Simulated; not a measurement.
Species: Cm IV. Configuration: [Rn] 5f6 6f1 (not the ground configuration). All-electron calculation, scalar-relativistic Kohn-Sham, LDA (Slater exchange, VWN5 correlation), spin-unpolarised, spherical densities, finite nucleus; Fermi nuclear charge, rms radius 5.8153 fm. Program: a radial shooting solver on a logarithmic mesh with Libxc functionals.

X-ray form factor f0, the Fourier transform of the density (f0(0) = 93):

| sin(theta)/lambda (1/angstrom) | f0 (electrons) |
|---|---|
| 0.05 | 91.818 |
| 0.1 | 88.916 |
| 0.15 | 85.165 |
| 0.2 | 80.924 |
| 0.25 | 76.461 |
| 0.3 | 72.072 |
| 0.4 | 64.212 |
| 0.5 | 57.767 |
| 0.6 | 52.419 |
| 0.8 | 43.868 |
| 1 | 37.339 |
| 1.25 | 31.074 |
| 1.5 | 26.075 |
| 2 | 18.858 |

Time and hardware: the run behind this took 0.23 s of wall time on one thread (processor not recorded).
